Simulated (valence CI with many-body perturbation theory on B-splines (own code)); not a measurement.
**Energy levels of Hs93+**

Computed by relativistic CI+MBPT: five valence electrons over a frozen Dirac-Fock core [Ne], a basis of 11 s, 11 p, 10 d, 8 f, 5 g, 2 h functions for each j, with the one-electron correlation potential Σ1, the two-electron term Σ2, the three-electron term Σ3, Breit, model QED; selected CI, second order for the rest, scaled by the run's own slope (own B-spline code, finite nucleus).

No measured spectrum was set against this ion. As an estimate, large intervals hold to a few tenths of a per cent, small ones and those within an open d or f shell to about a per cent. Among the levels kept, up to 3800 cm⁻¹ of a level comes from second order outside the variational space, and about a tenth of that is noise between levels of different J, which matters for small intervals.

Levels 91 to 135 of 180, with energies above the lowest level, (3s^2 3p1/2^2 3p3/2) J=3/2. "Leading %" is the weight of the configuration and term that name the level; weights of strongly mixed levels are sums over their largest components and can fall short. In the jj column 3d3/2^4 stands for four electrons in 3d with j = 3/2. Lifetimes count E1, E2, E3, M1 and M2 decay at the calculated energies, and are blank where another channel may lead or the interval is too uncertain; long ones can be off by a factor of two.

```csv
No.,Configuration,Term,J,E (× 10³ cm⁻¹),Leading %,Lifetime,Leading jj
91,3s3p³3d,⁴D°,1/2,44849,44,14.4 fs,3s 3p1/2 3p3/2^2 3d3/2 (76 %)
92,3s3p³3d,⁴D°,5/2,44871,22,10.1 fs,3s 3p1/2 3p3/2^2 3d3/2 (94 %)
93,3s3p³3d,⁴F°,3/2,44997,37,7.70 fs,3s 3p1/2 3p3/2^2 3d3/2 (92 %)
94,3s3p³3d,²G°,7/2,45031,52,6.62 fs,3s 3p1/2 3p3/2^2 3d3/2 (97 %)
95,3s3p³3d,²F°,5/2,45050,29,7.21 fs,3s 3p1/2 3p3/2^2 3d3/2 (99 %)
96,3s3p³3d,⁴P°,3/2,45065,28,5.74 fs,3s 3p1/2 3p3/2^2 3d3/2 (85 %)
97,3s3p³3d,²F°,5/2,45075,32,7.48 fs,3s 3p1/2 3p3/2^2 3d3/2 (92 %)
98,3s3p³3d,²D°,5/2,45271,12,6.25 fs,3s 3p1/2 3p3/2^2 3d3/2 (65 %)
99,3s3p³3d,²P°,3/2,45336,14,7.27 fs,3s 3p1/2 3p3/2^2 3d3/2 (69 %)
100,3s3p³3d,⁴D°,1/2,45388,49,5.61 fs,3s 3p1/2 3p3/2^2 3d3/2 (88 %)
101,3p⁵,²P°,3/2,45405,19,4.23 fs,3s^2 3p3/2 3d3/2^2 (41 %)
102,3s3p³3d,²P°,1/2,45451,36,3.79 fs,3s 3p1/2 3p3/2^2 3d3/2 (86 %)
103,3s²3p3d²,²G°,7/2,45678,29,4.38 fs,3s^2 3p3/2 3d3/2^2 (80 %)
104,3s²3p²3d,²F,7/2,45688,50,3.23 ps,3s^2 3p3/2^2 3d5/2 (99 %)
105,3s²3p²3d,⁴F,9/2,45702,65,3.47 ps,3s^2 3p3/2^2 3d5/2 (99 %)
106,3s²3p²3d,²P,1/2,45856,64,598 fs,3s^2 3p3/2^2 3d5/2 (99 %)
107,3s²3p3d²,⁴F°,5/2,45857,16,3.12 fs,3s^2 3p3/2 3d3/2^2 (50 %)
108,3s²3p3d²,⁴D°,1/2,45889,35,3.18 fs,3s^2 3p3/2 3d3/2^2 (51 %)
109,3s²3p²4p,²P°,1/2,45905,48,7.10 fs,3s^2 3p1/2^2 4p1/2 (100 %)
110,3s²3p3d²,⁴D°,3/2,45953,11,3.39 fs,3s^2 3p3/2 3d3/2^2 (56 %)
111,3s²3p²3d,²D,5/2,46100,72,3.69 ps,3s^2 3p3/2^2 3d5/2 (99 %)
112,3s²3p3d²,²P°,3/2,46166,18,2.63 fs,3s^2 3p3/2 3d3/2^2 (51 %)
113,3s²3p²3d,²P,3/2,46217,46,194 fs,3s^2 3p3/2^2 3d5/2 (98 %)
114,3s²3p²3d,²D,5/2,46277,51,162 fs,3s^2 3p3/2^2 3d5/2 (98 %)
115,3s3p²3d²,⁶F,3/2,47128,17,120 fs,3s 3p1/2 3p3/2 3d3/2^2 (79 %)
116,3s3p²3d²,⁶F,1/2,47248,48,53.7 fs,3s 3p1/2 3p3/2 3d3/2^2 (94 %)
117,3s3p²3d²,⁶G,5/2,47291,23,65.8 fs,3s 3p1/2 3p3/2 3d3/2^2 (91 %)
118,3s3p²3d²,⁴G,7/2,47451,23,26.3 fs,3s 3p1/2 3p3/2 3d3/2^2 (98 %)
119,3p⁴3d,⁴D,3/2,47587,14,16.7 fs,3s 3p1/2 3p3/2 3d3/2^2 (54 %)
120,3s3p²3d²,²G,9/2,47621,27,43.2 fs,3s 3p1/2 3p3/2 3d3/2^2 (99 %)
121,3p⁴3d,²F,7/2,47644,22,14.1 fs,3p1/2^2 3p3/2^2 3d3/2 (63 %)
122,3p⁴3d,⁴P,1/2,47677,34,17.5 fs,3p1/2^2 3p3/2^2 3d3/2 (64 %)
123,3p⁴3d,⁴D,5/2,47748,21,9.39 fs,3p1/2^2 3p3/2^2 3d3/2 (68 %)
124,3s3p²3d²,⁴F,3/2,47815,22,15.4 fs,3s 3p1/2 3p3/2 3d3/2^2 (66 %)
125,3s3p³3d,⁶D°,9/2,47897,45,48.3 fs,3s 3p1/2 3p3/2^2 3d5/2 (96 %)
126,3s3p³3d,⁴D°,7/2,47950,45,41.4 fs,3s 3p1/2 3p3/2^2 3d5/2 (95 %)
127,3s3p²3d²,⁴G,5/2,47975,26,6.38 fs,3s 3p1/2 3p3/2 3d3/2^2 (93 %)
128,3s3p²3d²,⁴P,3/2,47978,15,8.36 fs,3s 3p1/2 3p3/2 3d3/2^2 (82 %)
129,3s3p²3d²,²G,7/2,48037,26,6.87 fs,3s 3p1/2 3p3/2 3d3/2^2 (94 %)
130,3s3p²3d²,⁴D,5/2,48099,18,7.10 fs,3s 3p1/2 3p3/2 3d3/2^2 (99 %)
131,3p⁴3d,²D,3/2,48112,20,7.28 fs,3s 3p1/2 3p3/2 3d3/2^2 (64 %)
132,3s3p²3d²,⁴D,3/2,48135,11,5.61 fs,3s 3p1/2 3p3/2 3d3/2^2 (77 %)
133,3s3p³3d,⁴G°,11/2,48205,97,62.7 fs,3s 3p1/2 3p3/2^2 3d5/2 (97 %)
134,3s3p²3d²,²D,5/2,48209,26,9.39 fs,3s 3p1/2 3p3/2 3d3/2^2 (96 %)
135,3s3p³3d,⁴F°,9/2,48229,60,50.4 fs,3s 3p1/2 3p3/2^2 3d5/2 (96 %)
```

Where two levels of one J and parity lie close, their mixing, g and order are uncertain.

Run time: the calculation behind this needed 2.5 min of wall time on one thread of Arm Neoverse V1. The host was shared with other jobs.
